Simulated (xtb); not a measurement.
H4Si2 (SMILES [SiH][SiH3]), singlet, geometry from GFN2-xTB.

Here is a job for xtb.
```
$ xtb mol.xyz --gfn 0 --alpb dmf --json

# file mol.xyz
6

Si    -0.28890628     0.94648061     0.77145085
H      0.38260808     2.12232723     0.12965429
Si     0.20732861    -0.80767768    -0.59742707
H      0.99631510    -0.86130348    -1.84096251
H     -1.09168725    -1.38838644    -0.98924045
H      0.85485143    -1.81587820     0.26421584
```

What does this run give for the HOMO-LUMO gap, total energy?


| Quantity | Value |
|---|---|
| HOMO-LUMO gap | 0.69 eV |
| total energy | -5.777353 Ha |
